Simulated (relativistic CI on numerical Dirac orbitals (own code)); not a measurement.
## Inner-shell lines of Ac69+

Calculated at this level of theory: Dirac-Coulomb-Breit CI, separate exchange-only KLI orbitals for each configuration, QED by a radiative potential, unscaled Slater integrals (own radial code, finite nucleus).

Configurations in the expansion (outside the closed core 1s2 2s2 3s2 3p6): 2p6 3d2, 2p5 3d3, 2p5 3d2 4s, 2p5 3d2 4d. Levels of other configurations are missing.

The table holds the strongest lines. The upper levels have an inner-shell vacancy. Auger decay, open to those above the ionisation limit, is not computed, and radiative decays to configurations outside the model are missing too. Absolute energies can be off by a few tenths of a per cent, so close lines can change order. LS names give the leading component, which can be well under half, for lower levels too. Brackets number the levels in order of energy.

```tsv
E (eV)	Upper	Lower	A (s⁻¹)	gA (s⁻¹)
13134.8	2p5 3d3 3G°_5 [71]	2p6 3d2 3F_4 [7]	1.13e+15	1.24e+16
13149.1	2p5 3d3 3F°_4 [49]	2p6 3d2 3F_3 [3]	1.58e+15	1.43e+16
13159.4	2p5 3d3 1H°_5 [58]	2p6 3d2 1G_4 [5]	2.03e+15	2.23e+16
13161.9	2p5 3d3 3P°_2 [76]	2p6 3d2 1D_2 [8]	2.39e+15	1.19e+16
13167.0	2p5 3d3 1P°_1 [81]	2p6 3d2 1S_0 [9]	3.35e+15	1.01e+16
13168.1	2p5 3d3 3F°_2 [30]	2p6 3d2 3F_2 [1]	2.61e+15	1.30e+16
13168.2	2p5 3d3 3D°_1 [31]	2p6 3d2 3F_2 [1]	4.91e+15	1.47e+16
13170.3	2p5 3d3 3G°_3 [32]	2p6 3d2 3F_2 [1]	4.56e+15	3.19e+16
13170.6	2p5 3d3 3D°_3 [78]	2p6 3d2 1D_2 [8]	2.08e+15	1.45e+16
13173.4	2p5 3d3 3F°_2 [33]	2p6 3d2 3F_2 [1]	2.57e+15	1.28e+16
13173.6	2p5 3d3 3D°_1 [35]	2p6 3d2 3P_0 [2]	4.93e+15	1.48e+16
13174.7	2p5 3d3 3F°_4 [77]	2p6 3d2 3F_4 [7]	5.08e+15	4.58e+16
13175.4	2p5 3d3 1D°_2 [57]	2p6 3d2 3F_3 [3]	2.23e+15	1.12e+16
13175.7	2p5 3d3 1G°_4 [64]	2p6 3d2 1G_4 [5]	5.53e+15	4.98e+16
13181.3	2p5 3d3 3D°_2 [59]	2p6 3d2 3F_3 [3]	2.84e+15	1.42e+16
13181.3	2p5 3d3 3D°_2 [65]	2p6 3d2 3P_2 [4]	2.93e+15	1.46e+16
13182.7	2p5 3d3 3P°_1 [68]	2p6 3d2 3P_1 [6]	4.04e+15	1.21e+16
13183.7	2p5 3d3 1F°_3 [66]	2p6 3d2 1G_4 [5]	5.22e+15	3.65e+16
13184.1	2p5 3d3 1P°_1 [80]	2p6 3d2 1D_2 [8]	3.45e+15	1.04e+16
13184.8	2p5 3d3 3F°_3 [60]	2p6 3d2 3F_3 [3]	3.18e+15	2.23e+16
13190.7	2p5 3d3 3D°_3 [79]	2p6 3d2 3F_4 [7]	5.39e+15	3.78e+16
16212.8	2p5 3d3 3F°_2 [90]	2p6 3d2 3F_2 [1]	2.26e+15	1.13e+16
16218.8	2p5 3d3 3H°_4 [154]	2p6 3d2 3F_4 [7]	1.41e+15	1.27e+16
16225.9	2p5 3d3 1G°_4 [128]	2p6 3d2 1G_4 [5]	3.48e+15	3.13e+16
16227.6	2p5 3d3 3F°_3 [126]	2p6 3d2 3P_2 [4]	2.17e+15	1.52e+16
16233.5	2p5 3d3 3D°_2 [124]	2p6 3d2 3F_3 [3]	3.37e+15	1.68e+16
16236.5	2p5 3d3 3G°_5 [158]	2p6 3d2 3F_4 [7]	3.11e+15	3.42e+16
16237.2	2p5 3d3 3G°_4 [159]	2p6 3d2 3F_4 [7]	1.67e+15	1.50e+16
16237.5	2p5 3d3 3D°_3 [160]	2p6 3d2 3F_4 [7]	1.97e+15	1.38e+16
16237.6	2p5 3d3 3D°_1 [93]	2p6 3d2 3F_2 [1]	3.76e+15	1.13e+16
16241.0	2p5 3d3 3D°_3 [167]	2p6 3d2 1D_2 [8]	1.42e+15	9.92e+15
16241.8	2p5 3d3 3P°_2 [134]	2p6 3d2 3P_1 [6]	2.04e+15	1.02e+16
16246.1	2p5 3d3 3D°_3 [135]	2p6 3d2 1G_4 [5]	2.37e+15	1.66e+16
16862.6	2p5 3d2 4d 3G°_3 [211]	2p6 3d2 3F_2 [1]	1.67e+15	1.17e+16
16878.2	2p5 3d2 4d 1H°_5 [334]	2p6 3d2 1G_4 [5]	9.85e+14	1.08e+16
```

Cost: the run behind this needed 3.8 s of wall time on one thread (processor not recorded).
